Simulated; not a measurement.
The numbers below are computed, except where a source is named.
Correlation energies from several functionals, in hartree. Species: Fr4+ [Hg] 6p3; Hf57+ [Ne] 3s2 3p3; Sc3+ [Ar]. Level of theory: non-relativistic Kohn-Sham, PBE, spin-polarised, spherical densities, point nucleus (a radial shooting solver on a logarithmic mesh with Libxc functionals). Every spin shell is full or empty, so the densities are truly spherical. Functionals are evaluated on that one density, not self-consistently.

functional     Fr4+     Hf57+      Sc3+
PW92        -8.8839   -1.9257   -1.5508
VWN5        -8.9199   -1.9315   -1.5581
PZ          -8.8909   -1.9208   -1.5478
Chachiyo    -8.7901   -1.9029   -1.5250
PBE         -5.2247  -0.66114  -0.75398
PBEsol      -5.8445  -0.79483  -0.87436
P86         -5.8721   -1.1366  -0.86087
PW91        -5.6107  -0.81921  -0.82875
OP (B88)    -4.4850  -0.73881  -0.78428
TPSS        -5.2202  -0.66838  -0.75842
revTPSS     -5.2604  -0.67571  -0.77363
SCAN        -5.2518  -0.68909  -0.73755
r2SCAN      -5.2707  -0.69569  -0.74506
B95         -6.5364   -1.1028  -0.90609
Tao-Mo      -5.1125  -0.61933  -0.70002

Time and hardware: 3 timed runs behind this needed 0.17 to 0.44 s of wall time each, on one thread (processor not recorded).
